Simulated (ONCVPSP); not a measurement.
## Which change was made? (Np, ONCV)

```
Element                 : Np
Generator               : ONCVPSP 4.0.1
Type                    : optimised norm-conserving Vanderbilt (ONCV)
Functional              : BLYP
Relativity              : fully relativistic
Frozen core             : [Xe] 4f14 5d10
Valence charge          : 15
Reference configuration : 5f4 6s2 6p6 6d1 7s2
Partial waves           : 6s+7s: rc 2.50 bohr, ncon 4, nbas 7, qcut 4.5 1/bohr, 2 projectors; 6p: rc 2.35 bohr, ncon 4, nbas 8, qcut 5 1/bohr, 2 projectors, debl 2.6 Ha; 6d: rc 3.75 bohr, ncon 4, nbas 9, qcut 4.3 1/bohr, 2 projectors, debl 3.2 Ha; 5f: rc 1.35 bohr, ncon 5, nbas 8, qcut 7 1/bohr, 2 projectors, debl 3.4 Ha
Local potential         : polynomial inside 0.95 bohr (lpopt 3, dvloc0 0 Ha)
Core correction         : Teter function, fcfact 2.75, rcfact 1.5
```

Open shells are filled in proportion to 2j + 1.

Cutoffs, loose and tight: the cutoffs (Ha) at which the residual kinetic energy of the hardest occupied pseudo-wave falls to 1 and 0.1 mHa per electron. They do not see the model core or the augmentation charge, which bear on the density cutoff. Test errors are all-electron minus pseudo excitation energies from the reference, over the configurations 5f4 6s2 6p6 6d1 7s1; 5f4 6s2 6p6 6d1 7s0; 5f4 6s2 6p6 6d0 7s0; 5f4 6s2 6p6 6d1 7s0 7p2; variants that change the core or the reference have their own tests. The largest error is taken over the tests solved by every variant that gives reliable tests at all, those not shown here included: 5f4 6s2 6p6 6d1 7s0; 5f4 6s2 6p6 6d1 7s0 7p2; 5f4 6s2 6p6 6d1 7s1.

The base gives: outcome: generated; cutoff, loose: 137 Ha; cutoff, tight: 150 Ha; bound ghosts: s, p3/2, p1/2, f5/2; GHOST(+) flags above zero: d5/2, f7/2, d3/2, f5/2; largest test error (meV): -5.9.

After one change the result is: outcome: generated; cutoff, loose: 136 Ha; cutoff, tight: 150 Ha; bound ghosts: s, p; GHOST(+) flags above zero: d, f; largest test error (meV): -16. Which change was it?
A. f: nproj 0; local potential the f channel
B. all radii but the core radius scaled by about 0.84 (s 2.10, p 1.96, d 3.14, f 1.14 bohr); local potential polynomial inside 0.80 bohr (lpopt 3, dvloc0 0 Ha)
C. scalar-relativistic

C. The others give: all radii but the core radius scaled by about 0.84 (s 2.10, p 1.96, d 3.14, f 1.14 bohr); local potential polynomial inside 0.80 bohr (lpopt 3, dvloc0 0 Ha) → outcome: generated; cutoff, loose: 184 Ha; cutoff, tight: 207 Ha; bound ghosts: s, p3/2, d5/2, f7/2, p1/2, d3/2, f5/2; GHOST(+) flags above zero: s; largest test error (meV): -2.3 | f: nproj 0; local potential the f channel → outcome: failed: oncvpsp_r: lschvkbb convergence ERROR, n= 4 l= 3.

Timing: 4 timed runs behind this (1 unconverged or failed) lasted 3.4 to 11 s of wall time each, on one thread (processor not recorded).
